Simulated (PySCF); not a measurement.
SMILES [OH][Al]([OH])/[CH]=C/[Si](O)(O)O (GFN2-xTB optimised geometry):

```
16

Si    -0.794    -0.689     0.000
O     -1.313    -1.366     1.387
O      0.833    -0.689     0.000
O     -1.292     0.862     0.000
C     -1.469    -1.628    -1.497
C     -0.740    -2.058    -2.525
Al    -1.521    -3.030    -4.062
O     -3.145    -3.309    -4.060
O     -0.481    -3.498    -5.250
H     -2.160    -1.107     1.737
H      1.292    -1.481     0.261
H     -0.869     1.481    -0.587
H     -2.536    -1.826    -1.520
H      0.329    -1.865    -2.516
H     -4.078    -3.457    -4.033
H      0.093    -3.778    -5.947
```

Computed with PBE0/def2-TZVP (PySCF).

**Question.** What are the frontier orbital energies and the dipole moment?

**Answer.** HOMO-2 -8.78 eV, HOMO-1 -7.75 eV, HOMO -7.31 eV, LUMO -0.72 eV, LUMO+1 0.09 eV; dipole moment 2.00 D.

On the same geometry PBE/def2-TZVP run with PySCF 2.14.0 gives HOMO-2 -7.03 eV, HOMO-1 -6.57 eV, HOMO -6.00 eV, LUMO -1.62 eV, LUMO+1 -0.75 eV; dipole moment 1.83 D.

Meta-Löwdin charges at PBE0/def2-TZVP: Si1 1.48, O2 -0.77, O3 -0.77, O4 -0.77, C5 -0.38, C6 -0.38, Al7 1.13, O8 -0.80, O9 -0.80, H10 0.36, H11 0.36, H12 0.36, H13 0.12, H14 0.12, H15 0.37, H16 0.37.
